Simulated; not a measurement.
Th V, 86 electrons, occupied as [Rn].

Method: Dirac Kohn-Sham, BLYP, spin-unpolarised, spherical densities, finite nucleus; Fermi nuclear charge, rms radius 5.7848 fm; computed with a radial shooting solver on a logarithmic mesh with Libxc functionals.

Energy parts (hartree):
part                       energy
total                 -26520.9960
kinetic                32072.3674
electron-nucleus      -67954.6628
Hartree                 9820.9149
exchange-correlation    -459.6155

Orbitals (lengths in bohr, moments of r in powers of bohr; <r^-3> diverges for s and p1/2; r(max) is where P^2 peaks):
orbital  occ.  eigenvalue (hartree)    r(max)  <r^-3>       <r^4>   <1/r>
1s1/2       2             -4031.647  0.008453       -   2.205e-07   117.8
2s1/2       2             -747.8661   0.05021       -  0.00003024   29.66
2p1/2       2             -721.3658   0.03601       -  0.00001738   29.63
2p3/2       4             -595.1904   0.04469   32630  0.00003170   22.22
3s1/2       2             -188.3091    0.1416       -    0.001078   10.82
3p1/2       2             -176.1155    0.1311       -   0.0009163   10.73
3p3/2       4             -147.2190    0.1484    8015    0.001421   8.776
3d3/2       4             -127.4903    0.1144    1423   0.0009053   8.679
3d5/2       6             -121.5588    0.1190    1109    0.001028   8.275
4s1/2       2             -48.23129    0.3155       -     0.02218   4.632
4p1/2       2             -42.74752    0.3116       -     0.02270   4.525
4p3/2       4             -35.29907    0.3455    2086     0.03398   3.850
4d3/2       4             -26.44859    0.3337   345.3     0.03627   3.668
4d5/2       6             -25.07062    0.3436   262.0     0.04062   3.526
4f5/2       6             -13.46080    0.2941   63.50     0.04568   3.248
4f7/2       8             -13.10949    0.2984   59.59     0.04829   3.195
5s1/2       2             -11.55920    0.6609       -      0.4171   2.036
5p1/2       2              -9.46559    0.6817       -      0.5080   1.925
5p3/2       4              -7.75518    0.7535   477.3      0.7665   1.679
5d3/2       4              -4.67845    0.8212   64.25       1.353   1.454
5d5/2       6              -4.42636    0.8452   48.16       1.529   1.403
5f5/2       0              -1.32334     1.128   5.128       11.73  0.9001
5f7/2       0              -1.29646     1.148   4.735       12.64  0.8824
6s1/2       2              -2.85885     1.409       -       9.318  0.8743
6p1/2       2              -2.24037     1.534       -       14.21  0.7833
6p3/2       4              -1.93086     1.708   85.41       21.74  0.6904
7s1/2       0              -1.08158     3.037       -       168.3  0.4058

The highest occupied level is 6p3/2 at -52.541 eV. The density falls to 0.001 e/bohr^3 at r = 3.52 bohr. Summed over all electrons, <r^2> = 47.50 bohr^2, which gives a Langevin (diamagnetic) susceptibility term of -37.6 x 10^-6 cm^3/mol. For comparison, the ionisation energy in NIST's Atomic Spectra Database is 58 eV (theoretical). In exact Kohn-Sham theory the highest level is minus the ionisation energy, but local and semilocal functionals leave it too shallow, through self-interaction and a potential that decays too fast; potentials with the right tail come closer.

Time and hardware: the calculation behind this took 0.25 s of wall time on one thread (processor not recorded).
